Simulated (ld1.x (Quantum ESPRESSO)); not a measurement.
**Scattering properties, TM potential for rubidium**

ld1.x (Quantum ESPRESSO) 7.5 input, shortened:

```
&input
   title='Rb', zed=37., rel=1, dft='PBE', iswitch=3,
   config='[Kr] 4d0 5s0 5p1'
 /
 &inputp
   pseudotype=2, tm=.true., lloc=-2, rcloc=1.40,
   nlcc=.false.
 /
3
4S  1  0   2.00   0.00  1.40  1.40  0.0
4P  2  1   6.00   0.00  2.25  2.25  0.0
4D  3  2   0.00   0.00  4.20  4.20  0.0
 &test
   configts(1)='4s2 4p6 4d0 5s0 5p1'
 /
```

Occupied shells without a wave of their own: 5p. They enter only through the test configuration that unscreens the potential.

The phase is arctan(r·u′/u) with u = r·R(r), unwrapped; energies in Ry, scanned from -4 to 5 Ry. A pole is an energy at which the radial function vanishes at the test radius. The pseudo phase is shifted by a multiple of π to meet the all-electron one at the reference energy, and phase errors are pseudo minus all-electron; the curves can meet again beyond the range given. Levels narrower than the energy grid can be missing from the lists of poles.

```
channel  radius (bohr)  reference energy (Ry)  poles, all-electron      poles, pseudo  unbroken range about the reference energy with phases within 0.05 rad  phase error 1 Ry above the reference energy (rad)
      s           4.57                  -2.45           0.39, 3.13         0.37, 3.00                                                              below 1.3                                             -0.000
      p           4.57                  -1.28    -1.26, 0.90, 3.77  -1.26, 0.88, 3.58                                                              below 1.8                                             -0.002
      d           4.57                  -0.05           0.24, 2.00         0.24, 2.23                                                              below 0.7                                             +0.335
```

Phases in the p channel:

| E (Ry) | all-electron | pseudo |
| --- | --- | --- |
| -4.00 | 1.459 | 1.459 |
| -3.76 | 1.455 | 1.455 |
| -3.52 | 1.451 | 1.451 |
| -3.28 | 1.446 | 1.446 |
| -3.04 | 1.441 | 1.441 |
| -2.80 | 1.435 | 1.435 |
| -2.56 | 1.428 | 1.428 |
| -2.32 | 1.419 | 1.419 |
| -2.08 | 1.409 | 1.409 |
| -1.84 | 1.397 | 1.397 |
| -1.60 | 1.379 | 1.379 |
| -1.36 | 1.326 | 1.326 |
| -1.12 | -1.771 | -1.771 |
| -0.88 | -1.817 | -1.817 |
| -0.64 | -1.872 | -1.872 |
| -0.40 | -1.970 | -1.971 |
| -0.16 | -2.217 | -2.221 |
| 0.08 | -3.225 | -3.252 |
| 0.32 | -4.302 | -4.315 |
| 0.56 | -4.570 | -4.577 |
| 0.80 | -4.681 | -4.687 |
| 1.04 | -4.751 | -4.758 |
| 1.28 | -4.812 | -4.822 |
| 1.52 | -4.883 | -4.901 |
| 1.76 | -5.000 | -5.044 |
| 2.00 | -5.311 | -5.519 |
| 2.24 | -6.640 | -7.063 |
| 2.48 | -7.458 | -7.555 |
| 2.72 | -7.652 | -7.695 |
| 2.96 | -7.735 | -7.763 |
| 3.20 | -7.784 | -7.806 |
| 3.44 | -7.818 | -7.838 |
| 3.68 | -7.844 | -7.865 |
| 3.92 | -7.868 | -7.891 |
| 4.16 | -7.891 | -7.920 |
| 4.40 | -7.915 | -7.957 |
| 4.64 | -7.945 | -8.012 |
| 4.88 | -7.985 | -8.123 |

Cost: the run behind this took 1.6 s of wall time on one thread (processor not recorded).
